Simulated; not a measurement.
Reactions of CH6AlClGe (`[CH3][GeH2][AlH][Cl]`).

Program: an electronic-structure code. Geometries: PBE0-D4/def2-TZVP. ΔE: electronic, gas phase. CCSD(T)/CBS adds triple-zeta CCSD(T) − MP2 to the extrapolated MP2 energy (def2 sets, frozen cores). This one scheme is used for every species. Functionals use def2-TZVPP. Elements past krypton have def2 core potentials. For Ge, Sn outer-core shells are correlated without core-valence functions, which leaves a few kJ/mol of doubt a bond. Scalar relativity is left out up to krypton. One conformer a species, not always the lowest. Close contacts that the SMILES don't draw, and that count in the energies: S···Al 2.53 Å in `F[SiH]([AlH2])S`; Cl···Al 2.51 Å in `F[SiH]([AlH2])[AlH][Cl]`.

```json
{"reaction": "`[CH3][GeH2][AlH][Cl]` + `F[SiH]([AlH2])S` → `F[SiH]([AlH2])[AlH][Cl]` + `[CH3][GeH2][SH]`", "PBE-D4 (kcal/mol)": "6.5", "PBE0-D4 (kcal/mol)": "6.1"}
{"reaction": "`[CH3][GeH2][AlH][Cl]` + `O=CO` → `[CH3][GeH2][C](=O)O` + `[AlH2][Cl]`", "PBE-D4 (kcal/mol)": "12.1", "PBE0-D4 (kcal/mol)": "12.4"}
{"reaction": "`[CH3][GeH2][AlH][Cl]` + `O[SiH2]S[SiH2]Cl` → `CO[SiH2]S[SiH2]Cl` + `[Cl][AlH][GeH3]`", "PBE-D4 (kcal/mol)": "19.8", "PBE0-D4 (kcal/mol)": "20.0"}
{"reaction": "`[CH3][GeH2][AlH][Cl]` + `BC[SiH2]O` → `B[CH2][GeH2][CH3]` + `O[SiH2][AlH][Cl]`", "PBE-D4 (kcal/mol)": "8.7", "PBE0-D4 (kcal/mol)": "9.5"}
{"reaction": "`[CH3][GeH2][AlH][Cl]` + `N=C=O` → `O=C=[N][AlH][Cl]` + `[CH3][GeH3]`", "PBE-D4 (kcal/mol)": "-24.0", "PBE0-D4 (kcal/mol)": "-26.1"}
{"reaction": "`[CH3][GeH2][AlH][Cl]` + H₂S → `[CH3][GeH2][SH]` + `[AlH2][Cl]`", "PBE-D4 (kcal/mol)": "-3.1", "PBE0-D4 (kcal/mol)": "-4.0"}
{"reaction": "`[CH3][GeH2][AlH][Cl]` + `[SH][SnH]([Cl])[Cl]` → `C[S][SnH]([Cl])[Cl]` + `[Cl][AlH][GeH3]`", "PBE-D4 (kcal/mol)": "6.8", "PBE0-D4 (kcal/mol)": "7.3"}
```

Q: Give the CCSD(T)/CBS values in the same order. (An estimate is asked.)

A: Computed: 6.7, 10.5, 20.9, 10.1, -28.7, -4.8, 7.8 kcal/mol.

Largest T1 diagnostic: 0.018, for `N=C=O`.

Wall times of runs on species here (3 to 13 atoms): PBE-D4/def2-TZVPP single point (19 runs), 0.2 to 10 s each on 2 to 4 threads, plus one NVIDIA H100 GPU for one of the runs; PBE0-D4/def2-TZVP vibrational analysis (13 runs), 2.9 s to 2.7 min each on 2 to 4 threads, plus one NVIDIA H100 GPU for one of the runs. They ran on various AMD EPYC, Arm Neoverse and Intel Xeon processors (where recorded). Some hosts and some GPUs were shared with other jobs. The program was a development build.
